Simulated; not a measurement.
Gd+, 63 electrons, occupied as [Xe] 4f7 5d0.75 6s1 7s0.25 (fractional occupations, a model configuration). All-electron calculation, scalar-relativistic Kohn-Sham, HCTH/407, spin-polarised, spherical densities, point nucleus; open shells are filled with parallel spins first (spin-orbit coupling, left out, can overturn this in heavy ions). Program: a radial shooting solver on a logarithmic mesh with Libxc functionals.

Local quantities along the radius. ELF = 1/(1 + alpha^2) is the electron localisation function; alpha = (tau - tau_W)/tau_unif compares the Pauli kinetic energy density with that of the uniform gas (summed over spins). tau is taken from the large components.

```
   r/bohr * ELF (the largest magnitude, 1, reaches the edge; | marks zero)
 0.002498 |                                                      *
 0.002931 |                                                      *
 0.003468 |                                                      *
 0.004102 |                                                      *
 0.004814 |                                                      *
 0.005694 |                                                      *
 0.006736 |                                                      *
 0.007905 |                                                      *
 0.009351 |                                                     *
  0.01106 |                                                     *
  0.01298 |                                                    *
  0.01536 |                                                 *
  0.01816 |                                           *
  0.02132 |                                  *
  0.02522 |                        *
  0.02983 |                  *
    0.035 |                  *
  0.04141 |                       *
  0.04898 |                                *
  0.05748 |                                      *
    0.068 |                                        *
  0.08044 |                                     *
  0.09439 |                            *
   0.1117 |                   *
   0.1321 |                   *
    0.155 |                           *
   0.1834 |                                     *
   0.2169 |                                        *
   0.2545 |                                   *
   0.3011 |                   *
   0.3562 |            *
    0.418 |                      *
   0.4945 |                                    *
   0.5849 |                                       *
   0.6864 |                                  *
    0.812 |                        *
   0.9605 |                 *
    1.127 |                     *
    1.333 |                              *
    1.577 |                                  *
    1.851 |                             *
     2.19 |                  *
     2.59 |           *
     3.04 |             *
    3.596 |                      *
    4.253 |                     *
    4.991 |     *
    5.905 |*
    6.985 |*
    8.197 |               *
    9.696 |                                               *
    11.47 |                                                     *
    13.46 |                                                      *
    15.92 |                                                      *
    18.84 |                                                      *
```

On this mesh the ELF has minima near r = 0.035, 0.13, 0.36, 0.96, 2.6, 5.9 bohr, which separate the shells, and maxima near 0.068 (0.74), 0.22 (0.74), 0.58 (0.73), 1.6 (0.63), 3.6 (0.41).

Timing: the run behind this needed 0.62 s (wall time) on one thread (processor not recorded).
